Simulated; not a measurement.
The numbers below are computed, except where a source is named.
Xe III, 52 electrons, occupied as [Kr] 4d10 5s2 5p4. Level of theory: Dirac Kohn-Sham, PBE, spin-unpolarised, spherical densities, finite nucleus; open shells fill j = l - 1/2 first; Fermi nuclear charge, rms radius 4.7859 fm (a radial shooting solver on a logarithmic mesh with Libxc functionals).

Unscreened Slater integrals over Kohn-Sham orbitals (cm^-1). Large and small components are both included. Empty in this configuration: 5d3/2.

integral,value
"F0(5p3/2,5p3/2)",93284
"F2(5p3/2,5p3/2)",50502
"F0(5p3/2,5p1/2)",95023
"G2(5p3/2,5p1/2)",51196
"F0(5p3/2,5s1/2)",100540
"G1(5p3/2,5s1/2)",66337
"F0(5p3/2,4d5/2)",116600
"F2(5p3/2,4d5/2)",32494
"G1(5p3/2,4d5/2)",9756.5
"G3(5p3/2,4d5/2)",9222.5
"F0(5p3/2,5d3/2)",73814
"F2(5p3/2,5d3/2)",35261
"G1(5p3/2,5d3/2)",40267
"G3(5p3/2,5d3/2)",24927
"F0(5p1/2,5p1/2)",96900
"F0(5p1/2,5s1/2)",102870
"G1(5p1/2,5s1/2)",69866
"F0(5p1/2,4d5/2)",120620
"G3(5p1/2,4d5/2)",10396
"F0(5p1/2,5d3/2)",74539
"G1(5p1/2,5d3/2)",38244
"F0(5s1/2,5s1/2)",110430
"F0(5s1/2,4d5/2)",134770
"G2(5s1/2,4d5/2)",16359
"F0(5s1/2,5d3/2)",76755
"G2(5s1/2,5d3/2)",23645
"F0(4d5/2,4d5/2)",225200
"F2(4d5/2,4d5/2)",114230
"F4(4d5/2,4d5/2)",75963
"F0(4d5/2,5d3/2)",82862
"F2(4d5/2,5d3/2)",15064
"G2(4d5/2,5d3/2)",3917.4
"G4(4d5/2,5d3/2)",3190.1
"F0(5d3/2,5d3/2)",63718
"F2(5d3/2,5d3/2)",33687

The run behind this took 0.2 s on one thread (processor not recorded).
